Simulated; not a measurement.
All-electron atom: U XLV in [Kr] 4d10 4f2. All-electron calculation, Dirac Kohn-Sham, PBE, spin-unpolarised, spherical densities, finite nucleus; open shells are shared between the two j in proportion to 2j + 1; Fermi nuclear charge, rms radius 5.8571 fm. Program: a radial shooting solver on a logarithmic mesh with Libxc functionals.

Radial electron density D(r) = 4 pi r^2 rho(r):

r (bohr)   D(r) (e/bohr)
0.0006217          12.01
0.000803           17.08
0.001037           24.01
0.00134            33.29
0.001717           44.93
0.002218           59.95
0.002865           77.83
0.003701           97.59
0.004781           117.1
0.006176           133.1
0.007978           141.8
0.01031            140.9
0.01321            132.9
0.01706            125.3
0.02204            130.0
0.02846            150.9
0.03677            173.9
0.0475             175.3
0.06135            154.0
0.07925            145.4
0.1016             163.3
0.1312             159.5
0.1695             107.7
0.2189             77.79
0.2828             88.37
0.3653             68.13
0.4718             24.27
0.6095             3.483
0.781             0.1878
1.009           0.002433

D(r) has 4 maxima, at r = 0.00885, 0.0425, 0.115, 0.290 bohr, and minima at 0.0180, 0.0749, 0.219 bohr, inside which lie 2.07, 11.02, 29.45 electrons.

Timing: the run behind this took 0.19 s of wall time on one thread (processor not recorded).
